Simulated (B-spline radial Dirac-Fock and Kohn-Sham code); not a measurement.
# Elastic scattering of 2 keV electrons by the Rf atom

Method: relativistic (Dirac) partial waves in the static field of the Dirac-Fock atom with Furness-McCarthy exchange, without polarisation or absorption potentials. Computed with a B-spline atomic structure program.

Input of the calculation (task.json; shells as n, l, electrons):

```json
{"items": [{
  "Z": 104,
  "q": 0,
  "cfg": [[1, 0, 2], [2, 0, 2], [2, 1, 6], [3, 0, 2], [3, 1, 6], [3, 2, 10], [4, 0, 2], [4, 1, 6], [4, 2, 10], [4, 3, 14], [5, 0, 2], [5, 1, 6], [5, 2, 10], [5, 3, 14], [6, 0, 2], [6, 1, 6], [6, 2, 2], [7, 0, 2]],
  "A": 267,
  "rrms": 5.9532,
  "do": "elastic",
  "energies": [[2000, 0]],
  "theta": [0, 1, 2, 3, 5, 7, 10, 15, 20, 25, 30, 40, 50, 60, 70, 80, 90, 100, 110, 120, 130, 140, 150, 160, 170, 180]
}]}
```

Launch: `python xray2_run.py task.json out`

```
θ (°)  dσ/dΩ (Å²/sr)  Sherman function
    0           82.3             0.000
    1           75.9             0.000
    2           60.5             0.000
    3           43.4             0.000
    5           19.7             0.000
    7           9.28            -0.001
   10           3.59            -0.003
   15           1.06            -0.008
   20          0.484            -0.002
   25          0.284             0.022
   30          0.185             0.048
   40         0.0885             0.026
   50         0.0448            -0.136
   60         0.0321            -0.144
   70         0.0333             0.101
   80         0.0267             0.288
   90        0.00977             0.416
  100        0.00434            -0.673
  110         0.0229            -0.269
  120         0.0427            -0.086
  130         0.0332             0.011
  140        0.00530             0.142
  150         0.0119            -0.263
  160         0.0857            -0.080
  170          0.188            -0.031
  180          0.236             0.000
```

Question: What integrated cross sections go with this distribution?

Answer: The total elastic cross section is 2.46 Å², the first transport cross section 0.440 Å² and the second, weighted with (3/2) sin²θ, 0.434 Å². The mean deflection is ⟨1 − cos θ⟩ = 0.179, and 7.4 % of the collisions scatter beyond 90°.

On this grid of angles the cross section has minima near 60°, 100°, 140°.

Phase shifts modulo π (rad) for κ = −1 to −5: -1.097, -0.301, 0.845, -1.054, 0.468.
